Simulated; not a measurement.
A barrier at the coupled-cluster level

Start structure (CH10BNO, closed shell), relaxed at PBE0-D4/def2-TZVP:

B1  (-0.547, -1.000, 0.625)
C2  (0.247, -0.080, 1.675)
H3  (-1.563, -0.494, 0.178)
H4  (-0.719, -2.144, 0.983)
H5  (0.360, -0.226, -1.175)
O6  (0.379, -1.137, -0.717)
H7  (-0.893, 1.360, -1.125)
N8  (-0.067, 1.254, -1.706)
H9  (1.209, -0.511, 1.987)
H10  (0.451, 0.939, 1.320)
H11  (-0.343, 0.027, 2.592)
H12  (1.284, -1.340, -0.460)
H13  (-0.353, 1.325, -2.674)
H14  (0.556, 2.027, -1.504)
(Å)

The step: CH₅B ([BH2][CH3]) + H₂O + NH₃ → BH₃O ([BH2][OH]) + CH₄ + NH₃; bonds formed: C2–H7, H5–N8; dative contacts that become bonds: B1–O6; bonds broken: B1–C2, H5–O6, H7–N8. Program: an electronic-structure code. Basis: def2-TZVPP and def2-QZVPP. Cores are frozen in the correlated methods. Extrapolation: Hartree–Fock as exp(−7.88 √X), correlation as X^−2.97. Energies below are by CCSD(T) at an estimated basis limit (MP2 extrapolated from triple and quadruple zeta, plus CCSD(T) − MP2 in triple zeta).

**Question.** What are the electronic barrier and the energy of the step, from the start structure to the end structure? (Judge from chemistry; the value comes from the calculation.)

**Answer.** The calculation gives: Barrier 119.6 kJ/mol; step energy -55.9 kJ/mol (downhill); reverse barrier, their difference, 175.5 kJ/mol. Barrier and step energy count from the start structure, the reverse barrier from the end structure.

The saddle point: One imaginary mode of 1140i cm⁻¹.
```tsv
pair	start (Å)	saddle (Å)	end (Å)
B1–O6	1.64	1.46	1.35
C2–H7	3.35	1.42	1.09
H5–N8	1.63	1.03	1.01
B1–C2	1.61	1.86	3.43
H5–O6	1.02	1.87	2.30
H7–N8	1.02	1.32	2.59
```

Zero-point energy (harmonic, PBE0-D4): ZPE is 321.1 kJ/mol at the start and 310.7 kJ/mol at the saddle, so the barrier goes from 119.6 to 109.2 kJ/mol.

The T1 diagnostic stays at or below 0.012.

The step is the kind of ligand exchange by which a precursor binds to a hydroxyl group, or is hydrolysed, in atomic layer deposition of oxides.

Labels in which every atom is bracketed show which atoms are joined, not bond orders.

For scale, one of the runs: CCSD(T)/def2-TZVPP, 264 basis functions, launched by `dft run in.yaml --threads 3 --pin off --events-out ev --progress --plain --max-ram 6092MiB`. Time: 3.5 min of wall clock on 3 CPU threads of an Intel Xeon; the host was shared. Peak host memory: 2.9 GiB.
